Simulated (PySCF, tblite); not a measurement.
Isomers of C8H16N2. Level: GFN2-xTB in tblite, geometry and Hessian alike; calculated harmonic values, unscaled, isolated species. This tight-binding method is rough: wavenumbers can miss measured ones by several per cent, in bad cases by 10 to 20. One conformer each.

Electronic energies: PBE0/pcSseg-1 single points on the GFN2-xTB geometries (PySCF, gas phase).

```
                  SMILES  electronic energy, lowest = 0 (kcal/mol)
           C=CN1CCCN1CCC                                      21.5
   CC1=NNC[C@H]1C(C)(C)C                                       0.6
         C=CN(C)N1CCCCC1                                      17.4
        C=CN(C)N(C=C)CCC                                      37.9
         CC(C)NN=C1CCCC1                                       0.0
       CC/C=N\N(C)C1CCC1                                      34.8
CN1C[C@@H](C(C)(C)C)C=N1                                       5.0
     CC(C)(C)/C=N/NC1CC1                                      26.0
```

Question: How do GFN2-xTB zero-point energies change the relative energies?

Answer: 
```tsv
SMILES	ZPE (kcal/mol)	of it from modes above 1550 cm⁻¹	electronic (kcal/mol)	with ZPE, lowest = 0 (kcal/mol)	lowest mode (cm⁻¹)	rings
CC(C)NN=C1CCCC1	144.8	71.5	0.0	0.0	44	1
CC1=NNC[C@H]1C(C)(C)C	144.6	71.8	0.6	0.3	61	1
CN1C[C@@H](C(C)(C)C)C=N1	144.2	71.2	5.0	4.3	55	1
C=CN(C)N1CCCCC1	144.7	70.7	17.4	17.2	59	1
C=CN1CCCN1CCC	144.3	71.2	21.5	21.0	45	1
CC(C)(C)/C=N/NC1CC1	143.1	72.5	26.0	24.2	26	1
CC/C=N\N(C)C1CCC1	144.0	71.1	34.8	34.0	41	1
C=CN(C)N(C=C)CCC	141.9	74.4	37.9	34.9	47	0
```

The zero-point energies span 2.9 kcal/mol, from `C=CN(C)N(C=C)CCC` to `CC(C)NN=C1CCCC1`. The order is unchanged.

Question: And how do the electronic energies of GFN2-xTB itself compare?

Answer: `CC(C)NN=C1CCCC1` 0.0; `CC1=NNC[C@H]1C(C)(C)C` 1.6; `CN1C[C@@H](C(C)(C)C)C=N1` 0.1; `C=CN(C)N1CCCCC1` 10.7; `C=CN1CCCN1CCC` 14.1; `CC(C)(C)/C=N/NC1CC1` 26.5; `CC/C=N\N(C)C1CCC1` 21.8; `C=CN(C)N(C=C)CCC` 35.2 kcal/mol, lowest = 0. Against the energies above, taken from the same isomer `CC(C)NN=C1CCCC1`, the largest difference is 13.0 kcal/mol.

Question: What do entropy and thermal enthalpy add at 298.15 K and 1 bar (rigid rotor, harmonic oscillator, one conformer each)?

Answer: 
```json
{"SMILES": "CC(C)NN=C1CCCC1", "point group": "C1", "symmetry number": "1", "S (cal/(mol K))": "104.5", "H − H(0) (kcal/mol)": "7.66", "ZPE + H − H(0) − TS (kcal/mol)": "121.3"}
{"SMILES": "CC1=NNC[C@H]1C(C)(C)C", "point group": "C1", "symmetry number": "1", "S (cal/(mol K))": "101.9", "H − H(0) (kcal/mol)": "7.74", "ZPE + H − H(0) − TS (kcal/mol)": "122.0"}
{"SMILES": "CN1C[C@@H](C(C)(C)C)C=N1", "point group": "C1", "symmetry number": "1", "S (cal/(mol K))": "102.9", "H − H(0) (kcal/mol)": "7.79", "ZPE + H − H(0) − TS (kcal/mol)": "121.3"}
{"SMILES": "C=CN(C)N1CCCCC1", "point group": "C1", "symmetry number": "1", "S (cal/(mol K))": "99.9", "H − H(0) (kcal/mol)": "7.30", "ZPE + H − H(0) − TS (kcal/mol)": "122.2"}
{"SMILES": "C=CN1CCCN1CCC", "point group": "C1", "symmetry number": "1", "S (cal/(mol K))": "105.4", "H − H(0) (kcal/mol)": "7.70", "ZPE + H − H(0) − TS (kcal/mol)": "120.6"}
{"SMILES": "CC(C)(C)/C=N/NC1CC1", "point group": "C1", "symmetry number": "1", "S (cal/(mol K))": "109.3", "H − H(0) (kcal/mol)": "8.23", "ZPE + H − H(0) − TS (kcal/mol)": "118.7"}
{"SMILES": "CC/C=N\\N(C)C1CCC1", "point group": "C1", "symmetry number": "1", "S (cal/(mol K))": "107.6", "H − H(0) (kcal/mol)": "7.91", "ZPE + H − H(0) − TS (kcal/mol)": "119.9"}
{"SMILES": "C=CN(C)N(C=C)CCC", "point group": "C1", "symmetry number": "1", "S (cal/(mol K))": "112.1", "H − H(0) (kcal/mol)": "8.71", "ZPE + H − H(0) − TS (kcal/mol)": "117.2"}
```

Wall times with 26 atoms in the input, where recorded: PBE0/pcSseg-1 NMR shielding in PySCF (8 runs), 47 s to 3.4 min each. They ran on one thread of Arm Neoverse N1 or Arm Neoverse V2 (where recorded). Some hosts were shared, so the times are rough.
